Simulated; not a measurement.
**1,3-hydrogen shift**

Start structure (CH4OSSi, closed shell), relaxed at PBE0-D4/def2-TZVP:

H1  (-0.530, -0.198, -2.192)
Si2  (0.126, -0.453, -0.890)
C3  (-0.580, 0.790, 0.402)
S4  (0.050, 0.673, 2.079)
O5  (-1.403, 1.619, 0.132)
H6  (-0.146, -1.830, -0.405)
H7  (1.594, -0.249, -0.973)
H8  (0.888, -0.352, 1.846)
(Å)

The step: CH₄OSSi ([O][C]([SiH3])[SH]) → CH₄OSSi ([OH][C]([SiH2])[SH]); bonds formed: H1–O5; bonds broken: H1–Si2. Program: an electronic-structure code. Basis: def2-TZVPP and def2-QZVPP. Cores are frozen in the correlated methods. Extrapolation: Hartree–Fock as exp(−7.88 √X), correlation as X^−2.97. Energies below are by CCSD(T) at an estimated basis limit (MP2 extrapolated from triple and quadruple zeta, plus CCSD(T) − MP2 in triple zeta).

Q: What are the electronic barrier and the energy of the step, from the start structure to the end structure? (To be estimated.)

A: By the calculation: Barrier 244.4 kJ/mol; step energy 145.8 kJ/mol (uphill); reverse barrier, their difference, 98.6 kJ/mol. Barrier and step energy count from the start structure, the reverse barrier from the end structure.

The saddle point: One imaginary mode of 1332i cm⁻¹.
```json
{"pair": "H1–O5", "start (Å)": "3.08", "saddle (Å)": "1.22", "end (Å)": "0.97"}
{"pair": "H1–Si2", "start (Å)": "1.48", "saddle (Å)": "1.88", "end (Å)": "2.75"}
```

Zero-point energy (harmonic, PBE0-D4): ZPE is 112.4 kJ/mol at the start and 106.3 kJ/mol at the saddle, so the barrier goes from 244.4 to 238.3 kJ/mol.

The T1 diagnostic stays at or below 0.023. The restricted Hartree–Fock reference is unstable towards an unrestricted one at one or more of these structures. The start structure is not quite a true minimum (one mode of 56i cm⁻¹).

Labels in which every atom is bracketed show which atoms are joined, not bond orders.

For scale, one of the runs: CCSD(T)/def2-TZVPP, 202 basis functions, launched by `dft run in.yaml --threads 4 --pin off --events-out ev --progress --plain --max-ram 9574MiB`. The run took 12 s on 4 CPU threads of an Intel Xeon 6975P-C (shared host), with 2.6 GiB of host memory at its peak.
